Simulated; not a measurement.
Consider the formal loss of a carbene: `F[CH2][GeH2][GeH3]` → `[CH]F` + digermane.

Program: an electronic-structure code. Geometries: PBE0-D4/def2-TZVP. ΔE: electronic, gas phase. CCSD(T)/CBS is the MP2 limit (def2-TZVPP, def2-QZVPP) plus CCSD(T) − MP2 in def2-TZVPP, frozen cores. This one scheme is used for every species. Functionals use def2-TZVPP. B3LYP here is the variant with VWN-RPA as its local correlation; programs differ in this. For Ge outer-core shells are correlated without core-valence functions, which leaves a few kJ/mol of doubt a bond. Scalar relativity is left out up to krypton. One conformer a species, not always the lowest.

| level | ΔE (kcal/mol) | difference from CCSD(T)/CBS |
| --- | --- | --- |
| r2SCAN-D4 | 92.9 | 4.5 |
| PBE0-D4 | 93.5 | 5.1 |
| ωB97M-V | 87.5 | -0.9 |
| B2PLYP | 87.9 | -0.5 |
| PBE | 90.5 | 2.1 |
| r2SCAN | 92.4 | 4.0 |
| PBE0 | 92.1 | 3.7 |
| B3LYP | 85.6 | -2.8 |
| HF/def2-QZVPP | 75.7 | -12.7 |
| MP2/CBS(def2) | 95.3 | 6.9 |
| CCSD(T)/CBS | 88.4 | 0 |

Largest T1 diagnostic among the species: 0.018.

From PBE to PBE0 (25 % exact exchange), in def2-TZVPP and without D4, ΔE moves by +1.6 kcal/mol. In def2-TZVPP, CCSD(T) changes the Hartree–Fock value by +10.9 kcal/mol (the triples alone add +0.8 kcal/mol) and MP2 changes it by +17.8 kcal/mol.

CCSD(T)/CBS has its own doubt, a few kJ/mol and more with outer-core shells, so smaller differences from it don't rank the levels.

Wall times of runs on species here (3 to 11 atoms): CCSD(T)/def2-TZVPP single point (3 runs), 1.8 to 4 s each on 2 threads, plus one NVIDIA H100 GPU for 2 of the runs; PBE0-D4/def2-TZVP vibrational analysis (2 runs), 5.5 s to 1.8 min each on 2 threads. The processor was AMD EPYC 7R13 (where recorded). Some hosts and some GPUs were shared, so the times are rough. The program was a development build.
